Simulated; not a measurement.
fac-V(acnac)3 (C15H24N3O3V). Total charge 0; triplet. Geometry PBE-D4/def2-SVP, basis def2-TZVP.

```xyz
46

C     2.870   -0.609    0.833
C     4.147   -1.247    0.336
C     2.612   -0.507    2.206
C     1.505    0.216    2.750
C     1.532    0.551    4.225
C    -0.491   -1.367   -2.403
C    -0.621   -1.345   -3.909
C    -0.763   -2.548   -1.682
C    -0.642   -2.675   -0.276
C    -0.915   -4.019    0.366
C    -0.414    2.979   -1.019
C     0.197    4.216   -1.638
C    -1.818    2.824   -0.977
C    -2.464    1.764   -0.299
C    -3.972    1.791   -0.167
N     0.506    0.637    1.990
N    -0.287   -1.656    0.510
N    -1.797    0.746    0.245
O     2.087   -0.158   -0.092
O    -0.122   -0.257   -1.865
O     0.412    2.140   -0.517
V     0.163    0.231    0.020
H     4.789   -1.618    1.156
H     3.898   -2.087   -0.345
H     4.716   -0.511   -0.269
H     3.373   -0.879    2.906
H     1.873   -0.317    4.825
H     0.535    0.863    4.594
H     2.247    1.378    4.422
H    -0.165    1.234    2.489
H    -0.956   -2.313   -4.326
H    -1.337   -0.551   -4.207
H     0.355   -1.073   -4.361
H    -1.068   -3.437   -2.250
H    -1.180   -4.792   -0.379
H    -1.748   -3.943    1.097
H    -0.022   -4.369    0.927
H    -0.220   -1.916    1.503
H    -0.561    4.933   -2.005
H     0.849    4.720   -0.894
H     0.854    3.917   -2.481
H    -2.442    3.620   -1.405
H    -4.423    2.663   -0.675
H    -4.268    1.823    0.904
H    -4.414    0.868   -0.599
H    -2.409    0.081    0.734
```

| run | HOMO (eV) | LUMO (eV) |
| --- | --- | --- |
| A | -3.13 | -2.62 |
| B | -3.00 | -2.43 |
| C | -4.96 | -1.21 |
| D | -3.47 | -2.46 |

Single mean-field runs in def2-TZVP are fitted with def2-universal-jkfit. Another isomer (triplet) lies 0.11 eV lower at PBE0-D4/def2-TZVP; other spin states weren't run for this one.

HOMO and LUMO are taken over both spins.

Question: The runs used BLYP, PBE, PBE0, r2SCAN. Estimate which is which.

Answer: A PBE (0 % exact exchange); B BLYP (0 % exact exchange); C PBE0 (25 % exact exchange); D r2SCAN (0 % exact exchange). Exact exchange lowers occupied and raises empty levels; among semilocal functionals meta-GGAs tend to open the gap a little, and such runs are hard to tell apart. The gap grows from 0.51 eV (PBE) to 3.75 eV (PBE0).

Cost: 4 timed runs behind this (inputs of 46 atoms) needed 11 to 14 s of wall time each, on one NVIDIA H100 GPU, with 2 threads of AMD EPYC 7R13. For example: PBE-D4/def2-TZVP single point, 12 s; PBE0-D4/def2-TZVP single point, 14 s. Launch command: `dft run in.yaml --threads 2 --pin off --events-out ev --progress --plain --max-ram 20480MiB --backend cuda --devices 0, --max-vram 18GiB`. Each time covers all that its run computed. The hosts and some GPUs were shared, so the times are rough. The program was a development build.
